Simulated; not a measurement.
One change: `CC1=CC(C(F)(F)F)=[O+][Ti-]([F])([F])([Cl])[O]1` becomes `CC1=CC(C(F)(F)F)=[O+][Ti-]([OH])([OH])([OH])[O]1`.

PBE0-D4/def2-TZVP geometries, multiplicity 1. Each molecule was computed in one conformer, which needn't be the lowest.

Scalar relativity is left out up to krypton.

| property | `CC1=CC(C(F)(F)F)=[O+][Ti-]([F])([F])([Cl])[O]1` |
| --- | --- |
| HOMO energy (ωB97M-V/def2-TZVPP) / eV | -10.60 |
| HOMO–LUMO gap (ωB97M-V/def2-TZVPP) / eV | 9.46 |
| HOMO energy (B3LYP/def2-TZVPP) / eV | -8.29 |
| LUMO energy (ωB97M-V/def2-TZVPP) / eV | -1.14 |
| LUMO energy (B3LYP/def2-TZVPP) / eV | -3.47 |
| size of the dipole moment (B3LYP/def2-TZVPP) / D | 6.10 |

Problem. What does the change do to each property? (An estimate is asked.)

Solution. The program gave:
```
                                        property  `CC1=CC(C(F)(F)F)=[O+][Ti-]([OH])([OH])([OH])[O]1`  shift
           HOMO energy (ωB97M-V/def2-TZVPP) / eV                                               -9.89   0.71
         HOMO–LUMO gap (ωB97M-V/def2-TZVPP) / eV                                                9.52   0.06
             HOMO energy (B3LYP/def2-TZVPP) / eV                                               -7.56   0.73
           LUMO energy (ωB97M-V/def2-TZVPP) / eV                                               -0.36   0.78
             LUMO energy (B3LYP/def2-TZVPP) / eV                                               -2.68   0.79
size of the dipole moment (B3LYP/def2-TZVPP) / D                                                1.78  -4.32
```

Dipoles are sizes alone; their direction can turn.

B3LYP here is the variant with VWN-RPA as its local correlation; programs differ in this.

Wall times of runs on species here (18 to 21 atoms): PBE0-D4/def2-TZVPP single point (2 runs), 2.4 to 2.5 s each; B97M-V/def2-TZVPP single point (2 runs), 2.8 to 3.4 s each; wB97M-V/def2-TZVPP single point (2 runs), 4 to 4.6 s each; PBE0-D4/def2-TZVP relaxation (2 runs), 19 to 28 s each. They ran on one NVIDIA H100 GPU, with 11 threads of AMD EPYC 7R13. The hosts were shared with other jobs. The program was a development build.
